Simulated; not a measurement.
Reactions of C2H7NO, SMILES `NCCO`.

Gas-phase electronic energies from the program, PBE0-D4/def2-TZVP geometries. CCSD(T)/CBS adds triple-zeta CCSD(T) − MP2 to the extrapolated MP2 energy (def2 sets, frozen cores). Small cases extrapolate CCSD(T) itself. DFT in def2-TZVPP. No spin–orbit coupling; open shells (•) take unrestricted orbitals. Spin–orbit coupling would lower the free atoms: a little for C, O. For Se outer-core shells are correlated without core-valence functions, so the limit isn't a true one: a few kJ/mol of doubt a bond, and 10 to 20 or more in all where bonds break to atoms. Scalar relativity is left out up to krypton. One conformer a species, not always the lowest.

```csv
reaction,CCSD/CBS(def2) (kJ/mol),PBE-D4 (kJ/mol),HF/CBS(def2) (kJ/mol),CCSD(T)/CBS(def2) (kJ/mol)
`NCCO` + `[SiH3][SeH]` → `NC[Se][SiH3]` + CH₃OH,21,11,30,17
`NCCO` + `C[SiH2]C` → `C[SiH](C)CO` + CH₃NH₂,3,-4,11,1
`NCCO` + `OCCO` → `OCCOCCO` + NH₃,0,1,-4,-1
`NCCO` + `O[SiH3]` → `OCCO[SiH3]` + NH₃,5,2,3,4
`NCCO` + `N[SiH3]` → `NCC[SiH2]N` + H₂O,-78,-75,-55,-81
`NCCO` → `CC(N)O`,-34,-37,-32,-36
`NCCO` + `N=CS` → `N=CSCO` + CH₃NH₂,11,-3,19,7
`NCCO` → 2 C• + 7 H• + N• + O•,4020,4179,2882,4085
`NCCO` + H₂S → `NCCS` + H₂O,-37,-37,-18,-40
`NCCO` → `[CH2]N`• + `[CH2]O`•,353,335,246,361
```

Largest T1 diagnostic: 0.016, for `[CH2]O`•.

Extrapolated directly: `NCCO` → 2 C• + 7 H• + N• + O•.

Wall times of runs on species here (3 to 17 atoms): PBE-D4/def2-TZVPP single point (22 runs), 0.2 to 12 s each on 2 to 4 threads, plus one NVIDIA H100 GPU for one of the runs; PBE0-D4/def2-TZVP vibrational analysis (16 runs), 0.8 s to 4.9 min each on 2 to 4 threads. They ran on various AMD EPYC and Arm Neoverse processors (where recorded). Some hosts and some GPUs were shared, so the times are rough. The program was a development build.
